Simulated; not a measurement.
# From Ti to Hf: the dipole moment

One atom is swapped for its congeners: C4H16N4Ti `C[NH][Ti]([NH]C)([NH]C)[NH]C`; C4H16N4Zr `C[NH][Zr]([NH]C)([NH]C)[NH]C`; C4H16HfN4 `C[NH][Hf]([NH]C)([NH]C)[NH]C`. All are singlets with charge 0.

Shapes, held fixed at every level: PBE0-D4/def2-TZVP. Flexible molecules stand in one conformer, not always the lowest. Programs: an electronic-structure code. Values in D.

```json
{"level": "PBE-D4/def2-TZVPP", "C4H16N4Ti": "0.01", "C4H16N4Zr": "0.40", "C4H16HfN4": "0.37"}
{"level": "r2SCAN-D4/def2-TZVPP", "C4H16N4Ti": "0.01", "C4H16N4Zr": "0.42", "C4H16HfN4": "0.38"}
{"level": "B3LYP-D4/def2-TZVPP", "C4H16N4Ti": "0.01", "C4H16N4Zr": "0.42", "C4H16HfN4": "0.37"}
{"level": "wB97M-V/def2-TZVPP", "C4H16N4Ti": "0.01", "C4H16N4Zr": "0.44", "C4H16HfN4": "0.38"}
```

At wB97M-V/def2-TZVPP the dipole moment isn't monotonic: it is largest for Zr and smallest for Ti (0.44 and 0.01 D). Every level shows the same order. For atoms past krypton def2 sets carry core potentials with scalar relativity. Magnitudes only: a dipole under 1 D may point either way.

Time and hardware: 12 timed runs behind this (inputs of 25 atoms) needed 2.9 to 15 s of wall time each (median 6 s), on one NVIDIA H100 GPU, with 4 threads of AMD EPYC 7R13. The hosts and some GPUs were shared, so the times are rough. The program was a development build.
